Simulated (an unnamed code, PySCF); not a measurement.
Gas-phase reaction R1 → P1 + P2, each structure at its B3LYP-D3(BJ)/def2-SVP stationary point, reached from a drawn start (curvature not checked).
R1, Cl3La (SMILES [Cl][La]([Cl])[Cl]) (charge 0, multiplicity 1):
```xyz
4

La    -0.00084    -0.00095    -0.29775
Cl     2.58859    -0.00948     0.09000
Cl    -1.28514     2.24629     0.09750
Cl    -1.30251    -2.23586     0.11035
```
P1, Cl2La (SMILES [Cl][La][Cl]) (charge 0, multiplicity 2):
```xyz
3

La     0.00389     0.00528    -0.91304
Cl     2.20484    -0.00626     0.46581
Cl    -2.20863     0.00098     0.44723
```
P2: Cl atom, charge 0, multiplicity 2.

P less R. No zero-point or thermal terms; singlets are restricted closed shells; open shells are unrestricted; no spin–orbit coupling. The spin states of the d-block species are the ones drawn and need not be the lowest.

Frozen-core correlation throughout. CBS(a, b) extrapolates the correlation energy as X⁻³ and adds the Hartree–Fock energy of set b.

Run with the unnamed code with Gaussian orbitals; PySCF for M06-2X. No computed number here is a measurement. Elements past Kr take the def2 small-core potentials, without spin–orbit coupling.

```
level                                reaction energy (kcal/mol)
-----------------------------------  --------------------------
HF/def2-SVP                                              100.92
PBE0/def2-TZVPP                                          120.50
M06-2X/def2-TZVPP                                        120.27
MP2/def2-TZVPP                                           126.01
SCS-MP2/def2-SVP                                         119.21
CCSD/def2-SVP                                            116.78
CCSD/def2-TZVPP                                          120.23
CCSD/def2-QZVPP                                             ___
CCSD(T)/CBS(def2-TZVPP, def2-QZVPP)                         ___
```

**Question.** Some entries are withheld; supply them.

**Answer.** 
- CCSD/def2-QZVPP, reaction energy (kcal/mol): 122.34
- CCSD(T)/CBS(def2-TZVPP, def2-QZVPP), reaction energy (kcal/mol): 125.86
